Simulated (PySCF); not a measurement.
Isomers of C7H14OSi, one GFN2-xTB conformer each. Single-point energies are computed at PBE0/pcSseg-1 (PySCF, gas phase, no added dispersion term), electronic only.

```csv
SMILES,GFN2-xTB relative energy (kcal/mol)
C=C[C@](C=O)(CC)C[SiH3],19.2
C=C(/C=C\OCC)[SiH2]C,25.3
CCOC/C(C)=C1\C[SiH2]1,40.2
COCC/C(C)=C1/C[SiH2]1,41.9
CCC[C@@H]1C[C@@]1([SiH3])C=O,4.8
C=CO/C=C\[C@H](C)[SiH2]C,25.5
CC[C@@H]1C[C@]1([SiH3])C(C)=O,0.0
C=C(C)[C@]1(OCC)C[SiH2]1,36.6
```

Conformers: `[CH2:1]=[CH:2][C@:3]([CH:4]=[O:5])([CH2:6][CH3:7])[CH2:8][SiH3:9]` with C1–C2–C3–C4 -105°, C2–C3–C4–O5 -98°, C2–C3–C6–C7 -65°, C2–C3–C8–Si9 180°; `[CH2:1]=[C:2](/[CH:3]=[CH:4]\[O:5][CH2:6][CH3:7])[SiH2:8][CH3:9]` with C1–C2–C3–C4 175°, C3–C4–O5–C6 162°, C4–O5–C6–C7 173°, C1–C2–Si8–C9 5°; `[CH3:1][CH2:2][O:3][CH2:4]/[C:5]([CH3:6])=[C:7]1\[CH2:8][SiH2:9]1` with C1–C2–O3–C4 177°, C2–O3–C4–C5 -69°, O3–C4–C5–C6 -61°; `[CH3:1][O:2][CH2:3][CH2:4]/[C:5]([CH3:6])=[C:7]1/[CH2:8][SiH2:9]1` with C1–O2–C3–C4 75°, O2–C3–C4–C5 179°, C3–C4–C5–C6 -74°; `[CH3:1][CH2:2][CH2:3][C@@H:4]1[CH2:5][C@@:6]1([SiH3:7])[CH:8]=[O:9]` with C1–C2–C3–C4 62°, C2–C3–C4–C5 145°, C5–C6–C8–O9 -146°; `[CH2:1]=[CH:2][O:3]/[CH:4]=[CH:5]\[C@H:6]([CH3:7])[SiH2:8][CH3:9]` with C1–C2–O3–C4 -14°, C2–O3–C4–C5 158°, C4–C5–C6–C7 -141°, C5–C6–Si8–C9 -60°; `[CH3:1][CH2:2][C@@H:3]1[CH2:4][C@:5]1([SiH3:6])[C:7]([CH3:8])=[O:9]` with C1–C2–C3–C4 155°, C4–C5–C7–C8 28°; `[CH2:1]=[C:2]([CH3:3])[C@:4]1([O:5][CH2:6][CH3:7])[CH2:8][SiH2:9]1` with C1–C2–C4–O5 17°, C2–C4–O5–C6 74°, C4–O5–C6–C7 180°.

**Question.** What does PBE0/pcSseg-1 give for the same structures?

**Answer.** 
```csv
SMILES,PBE0/pcSseg-1 E (Eh),PBE0/pcSseg-1 (kcal/mol),GFN2-xTB (kcal/mol),point group
CC[C@@H]1C[C@]1([SiH3])C(C)=O,-639.26767,0.0,0.0,C1
CCC[C@@H]1C[C@@]1([SiH3])C=O,-639.26238,3.3,4.8,C1
C=C[C@](C=O)(CC)C[SiH3],-639.25390,8.6,19.2,C1
C=C(/C=C\OCC)[SiH2]C,-639.25211,9.8,25.3,C1
C=CO/C=C\[C@H](C)[SiH2]C,-639.24854,12.0,25.5,C1
C=C(C)[C@]1(OCC)C[SiH2]1,-639.21850,30.9,36.6,C1
CCOC/C(C)=C1\C[SiH2]1,-639.21472,33.2,40.2,C1
COCC/C(C)=C1/C[SiH2]1,-639.20819,37.3,41.9,C1
```

Both levels put the same isomer lowest; measured from each level's own lowest isomer, the values differ by up to 15.5 kcal/mol (C=C(/C=C\OCC)[SiH2]C: 25.3 against 9.8). As drawn, the lowest has a C=O bond, which the highest lacks; the highest has a C=C bond outside aromatic rings, which the lowest lacks. Neighbours under 2.5 kcal/mol apart (C=C[C@](C=O)(CC)C[SiH3] and C=C(/C=C\OCC)[SiH2]C; C=C(/C=C\OCC)[SiH2]C and C=CO/C=C\[C@H](C)[SiH2]C; C=C(C)[C@]1(OCC)C[SiH2]1 and CCOC/C(C)=C1\C[SiH2]1) can change places with a better method, another conformer or zero-point energy.

**Question.** Which frontier levels, dipoles and rotational constants go with these structures?

**Answer.** 
```csv
SMILES,"HOMO (eV, PBE0/pcSseg-1)",LUMO (eV),dipole (D),"A, B, C (MHz)"
CC[C@@H]1C[C@]1([SiH3])C(C)=O,-7.18,-0.63,2.79,"1496, 1156, 989.1"
CCC[C@@H]1C[C@@]1([SiH3])C=O,-7.50,-0.67,3.36,"1797, 885.6, 876.9"
C=C[C@](C=O)(CC)C[SiH3],-7.25,-1.05,2.72,"1431, 1040, 952.4"
C=C(/C=C\OCC)[SiH2]C,-6.08,-0.54,2.41,"1976, 875.6, 621.6"
C=CO/C=C\[C@H](C)[SiH2]C,-6.32,0.04,0.80,"2130, 736.5, 598.5"
C=C(C)[C@]1(OCC)C[SiH2]1,-6.34,-0.05,1.33,"1680, 1142, 808.4"
CCOC/C(C)=C1\C[SiH2]1,-6.90,-0.32,1.08,"2304, 675.0, 618.3"
COCC/C(C)=C1/C[SiH2]1,-6.82,-0.18,0.98,"2032, 689.5, 542.4"
```

**Question.** As an exercise, what shares would exp(−E/RT) give at 1000 K from these electronic energies alone (no entropy, no degeneracies)?

**Answer.** RT = 1.987 kcal/mol: CC[C@@H]1C[C@]1([SiH3])C(C)=O 82.6 %, CCC[C@@H]1C[C@@]1([SiH3])C=O 15.6 %, C=C[C@](C=O)(CC)C[SiH3] 1.1 %, C=C(/C=C\OCC)[SiH2]C 0.6 %, C=CO/C=C\[C@H](C)[SiH2]C 0.2 %, C=C(C)[C@]1(OCC)C[SiH2]1 under 0.1 %, CCOC/C(C)=C1\C[SiH2]1 under 0.1 %, COCC/C(C)=C1/C[SiH2]1 under 0.1 %.

Run times: 8 timed runs behind this (PBE0/pcSseg-1 NMR shielding; inputs of 23 atoms) needed 45 s to 1.7 min of wall time each (median 79 s), on one thread of various Arm Neoverse processors. The hosts were shared, so the times are rough.
